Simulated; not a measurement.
Species: Tl III. Configuration: [Xe] 4f14 5d10 6s1 (the NIST ground configuration).

Method: Dirac Kohn-Sham, LDA (Slater exchange, Perdew-Wang correlation), spin-unpolarised, spherical densities, finite nucleus; Fermi nuclear charge, rms radius 5.4759 fm; computed with a radial shooting solver on a logarithmic mesh with Libxc functionals.

Energy parts (eV):
| part | energy |
|---|---|
| total | -551616.85 |
| kinetic | 638437.22 |
| electron-nucleus | -1392176.93 |
| Hartree | 212197.56 |
| exchange-correlation | -10074.69 |

Orbitals (lengths in bohr, moments of r in powers of bohr; r(max) is where P^2 peaks; r(90%) holds 90 % of the orbital's charge):
| orbital | occ. | eigenvalue (eV) | r(90%) | <r^4> | r(max) |
|---|---|---|---|---|---|
| 1s1/2 | 2 | -85383.56 | 0.0299 | 3.770e-07 | 0.01004 |
| 2s1/2 | 2 | -15207.21 | 0.107 | 0.00005430 | 0.05841 |
| 2p1/2 | 2 | -14608.62 | 0.0934 | 0.00003204 | 0.04280 |
| 2p3/2 | 4 | -12545.38 | 0.105 | 0.00005097 | 0.05040 |
| 3s1/2 | 2 | -3642.842 | 0.261 | 0.001967 | 0.1644 |
| 3p1/2 | 2 | -3370.846 | 0.252 | 0.001704 | 0.1531 |
| 3p3/2 | 4 | -2912.272 | 0.275 | 0.002398 | 0.1685 |
| 3d3/2 | 4 | -2459.490 | 0.248 | 0.001577 | 0.1309 |
| 3d5/2 | 6 | -2361.462 | 0.255 | 0.001747 | 0.1351 |
| 4s1/2 | 2 | -826.2039 | 0.562 | 0.04349 | 0.3696 |
| 4p1/2 | 2 | -708.7932 | 0.571 | 0.04598 | 0.3672 |
| 4p3/2 | 4 | -597.0469 | 0.620 | 0.06399 | 0.3987 |
| 4d3/2 | 4 | -404.4480 | 0.647 | 0.07466 | 0.3903 |
| 4d5/2 | 6 | -383.5936 | 0.663 | 0.08241 | 0.3999 |
| 5s1/2 | 2 | -148.8630 | 1.25 | 1.077 | 0.8082 |
| 4f5/2 | 6 | -134.6654 | 0.740 | 0.1337 | 0.3552 |
| 4f7/2 | 8 | -130.0617 | 0.751 | 0.1415 | 0.3597 |
| 5p1/2 | 2 | -109.2468 | 1.36 | 1.487 | 0.8489 |
| 5p3/2 | 4 | -88.8034 | 1.50 | 2.204 | 0.9277 |
| 5d3/2 | 4 | -34.7869 | 2.03 | 7.439 | 1.095 |
| 5d5/2 | 6 | -32.5167 | 2.11 | 8.680 | 1.130 |
| 6s1/2 | 1 | -25.7981 | 3.26 | 48.81 | 1.997 |
| 6p1/2 | 0 | -17.8264 | 3.90 | 99.04 | 2.329 |
| 6p3/2 | 0 | -15.7850 | 4.27 | 141.8 | 2.573 |
| 7s1/2 | 0 | -8.5464 | 7.31 | 1243 | 4.805 |

The highest occupied level is 6s1/2 at -25.798 eV. Summed over all electrons, <r^2> = 44.15 bohr^2, which gives a Langevin (diamagnetic) susceptibility term of -35 x 10^-6 cm^3/mol. The density falls to 0.001 e/bohr^3 at r = 3.60 bohr. For comparison, the ionisation energy in NIST's Atomic Spectra Database is 29.852 eV (measured). In exact Kohn-Sham theory the highest level is minus the ionisation energy, but local and semilocal functionals leave it too shallow, through self-interaction and a potential that decays too fast; potentials with the right tail come closer. The electron density at the nucleus is 2.512e+06 e/bohr^3.

Beside tabulated values, note that spin-unpolarised runs miss the spin-polarisation part of the exchange energy of open shells.

The calculation behind this took 0.2 s on one thread (processor not recorded).
